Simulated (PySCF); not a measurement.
## Finite-field polarisability of Cl- (chlorine, charge -1)

[Ar], closed-shell 1S. Calculation: PySCF 2.14, in aug-cc-pCVTZ-DK with one added diffuse shell each of s, p, d, f type (9s8p6d4f, 91 functions); the spin-free X2C one-electron Hamiltonian (Gaussian nucleus). Frozen: [Ne]. Energy changes in a uniform field (μhartree):

```
axis  F (au)        HF       MP2      CCSD   CCSD(T)
   x  0.0025   -98.172  -114.816  -110.647  -115.803
   x   0.005  -393.363  -460.461  -443.651  -464.509
```

Derive α along x at CCSD(T) from the two fields.

With ΔE = −αF²/2 − γF⁴/24, α = −(16 ΔE(F) − ΔE(2F))/(6F²) = 37.02 bohr³.

And the mean polarisability at each level?

HF 31.40, MP2 36.71, CCSD 35.38, CCSD(T) 37.02 bohr³.
